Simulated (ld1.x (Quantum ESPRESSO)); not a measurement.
## hydrogen: TM pseudisation with PW91, non-relativistic reference atom.

* Element: H (Z = 1)
* Generator: ld1.x (Quantum ESPRESSO) 7.5
* Type: norm-conserving Troullier–Martins (Kleinman–Bylander form)
* Functional: PW91
* Relativity: non-relativistic
* Frozen core: none
* Valence charge: 1
* Reference configuration: 1s1
* Partial waves: 1s (bound): rc 0.80 bohr
* Local potential: all-electron potential smoothed inside 0.75 bohr (lloc = -2)
* Core correction: none

All-electron outer shells of the reference configuration (PW91, non-relativistic, ld1.x):

```
shell  level (eV)  outermost node (bohr)  outermost maximum (bohr)
   1s       -6.55                      –                      1.03
```

(1) Estimate the cutoffs (Ry, on a coarse ladder) from which the occupation-weighted sum of valence levels, in a spherical-Bessel basis at the reference potential, stays within 10 and 1 mRy of its value at 400 Ry.

(2) What does a ghost test show?

Answers

(1) 30 Ry and 70 Ry.

(2) No extra level below or beside the all-electron valence levels (s, p, d, f tested).

The calculation behind this took 0.23 s of wall time on one thread (processor not recorded).
